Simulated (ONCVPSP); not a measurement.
**At (Z = 85): excitation energies, all-electron against ONCV**

| Quantity | Value |
| --- | --- |
| Element | astatine (At) |
| Generator | ONCVPSP 4.0.1 |
| Type | optimised norm-conserving Vanderbilt (ONCV) |
| Functional | PW91 |
| Relativity | scalar-relativistic |
| Frozen core | [Xe] 4f14 5d10 |
| Valence charge | 7 |
| Reference configuration | 6s2 6p5 |
| Partial waves | 6s: rc 1.35 bohr, ncon 3, nbas 6, qcut 3.8 1/bohr, local; 6p: rc 1.80 bohr, ncon 4, nbas 7, qcut 4.4 1/bohr, 2 projectors, debl 2.4 Ha |
| Local potential | the s channel |
| Core correction | none |

Energies are relative to the spin-unpolarised reference configuration 6s2 6p5; without spin polarisation the order of configurations can differ from experiment.

Give the all-electron excitation energy and the error of the potential for: 6s2 6p4; 6s2 6p3; 6s2 6p2; 6s1 6p6.

```csv
valence configuration,charge,ΔE all-electron (eV),error AE − PS (meV)
6s2 6p4,+1,10.542,-8.8
6s2 6p3,+2,29.317,-32
6s2 6p2,+3,57.032,-66
6s1 6p6,0,12.892,+13
```

Levels in the configuration 6s2 6p2:

| level | all-electron (eV) | pseudo (eV) |
| --- | --- | --- |
| 6s | -47.401 | -47.476 |
| 6p | -32.399 | -32.412 |

Note: ghosts flagged at negative energy: p at -25.9 eV; no localised positive-energy state flagged. A true bound ghost makes a file unfit for plane-wave use.

The ONCVPSP run behind this took 3.7 s (wall time) on one thread (processor not recorded).
